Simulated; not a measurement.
Reactions of CH$_{7}$AlOSi$_{2}$, SMILES `O=C[SiH2][SiH2][AlH2]`.

Computed with an electronic-structure code on PBE0-D4/def2-TZVP structures; ΔE is electronic, products minus reactants. CCSD(T)/CBS adds triple-zeta CCSD(T) − MP2 to the extrapolated MP2 energy (def2 sets, frozen cores). This one scheme is used for every species. DFT in def2-TZVPP. For Ga outer-core shells are correlated without core-valence functions, which leaves a few kJ/mol of doubt a bond. Scalar relativity is left out up to krypton. One conformer a species, not always the lowest. Close contacts that the SMILES don't draw, and that count in the energies: Al···F 1.96 Å in `[F][AlH][SiH2][SiH2][AlH2]`; Al···F 1.99 Å in `[F][Al]([F])[S][AlH2]`.

```json
{"reaction": "`O=C[SiH2][SiH2][AlH2]` + `N=C(N)O` → `N/C(O)=N\\C=O` + `[AlH2][SiH2][SiH3]`", "CCSD(T)/CBS(def2) (kJ/mol)": "-76"}
{"reaction": "`O=C[SiH2][SiH2][AlH2]` + `N[Si]1(Cl)CO1` → `[AlH2][NH][Si]1(Cl)CO1` + `O=C[SiH2][SiH3]`", "CCSD(T)/CBS(def2) (kJ/mol)": "-93"}
{"reaction": "`O=C[SiH2][SiH2][AlH2]` + `N[SiH2]S` → `N[SiH2][S][AlH2]` + `O=C[SiH2][SiH3]`", "CCSD(T)/CBS(def2) (kJ/mol)": "-117"}
{"reaction": "`O=C[SiH2][SiH2][AlH2]` + `[SH][GaH2]` → `O=C[S][GaH2]` + `[AlH2][SiH2][SiH3]`", "CCSD(T)/CBS(def2) (kJ/mol)": "-14"}
{"reaction": "`O=C[SiH2][SiH2][AlH2]` + `[F][AlH2]` → `[F][AlH][SiH2][SiH2][AlH2]` + `C=O`", "CCSD(T)/CBS(def2) (kJ/mol)": "-89"}
{"reaction": "`O=C[SiH2][SiH2][AlH2]` + `O[SiH2]S` → `[AlH2][O][SiH2]S` + `O=C[SiH2][SiH3]`", "CCSD(T)/CBS(def2) (kJ/mol)": "-149"}
{"reaction": "`O=C[SiH2][SiH2][AlH2]` + H–F → `O=C[SiH2]F` + `[AlH2][SiH3]`", "CCSD(T)/CBS(def2) (kJ/mol)": "?"}
{"reaction": "`O=C[SiH2][SiH2][AlH2]` + `C=C=N` → `C=C=[N][AlH2]` + `O=C[SiH2][SiH3]`", "CCSD(T)/CBS(def2) (kJ/mol)": "-107"}
{"reaction": "`O=C[SiH2][SiH2][AlH2]` + `CCCN` → `NCC[CH2][AlH2]` + `O=C[SiH2][SiH3]`", "CCSD(T)/CBS(def2) (kJ/mol)": "?"}
{"reaction": "`O=C[SiH2][SiH2][AlH2]` + `[F][Al]([F])[SH]` → `[F][Al]([F])[S][AlH2]` + `O=C[SiH2][SiH3]`", "CCSD(T)/CBS(def2) (kJ/mol)": "?"}
```

Q: Fill in the missing values. (Estimate.)

A: Computed: `O=C[SiH2][SiH2][AlH2]` + H–F → `O=C[SiH2]F` + `[AlH2][SiH3]`: -110.4 kJ/mol; `O=C[SiH2][SiH2][AlH2]` + `CCCN` → `NCC[CH2][AlH2]` + `O=C[SiH2][SiH3]`: +30.0 kJ/mol; `O=C[SiH2][SiH2][AlH2]` + `[F][Al]([F])[SH]` → `[F][Al]([F])[S][AlH2]` + `O=C[SiH2][SiH3]`: -134.6 kJ/mol.

Largest T1 diagnostic: 0.016, for `N/C(O)=N\C=O`.

Wall times of runs on species here (2 to 15 atoms): PBE0-D4/def2-TZVPP single point (25 runs), 0.15 to 5.5 s each; PBE0-D4/def2-TZVP relaxation (25 runs), 0.76 s to 3.4 min each; CCSD(T)/def2-TZVPP single point (25 runs), 0.25 s to 18 min each; PBE0-D4/def2-TZVP vibrational analysis (21 runs), 1.2 s to 3.9 min each. They ran on 2 to 4 threads of various AMD EPYC, Arm Neoverse and Intel Xeon processors (where recorded). Some hosts were shared, and the program was a development build.
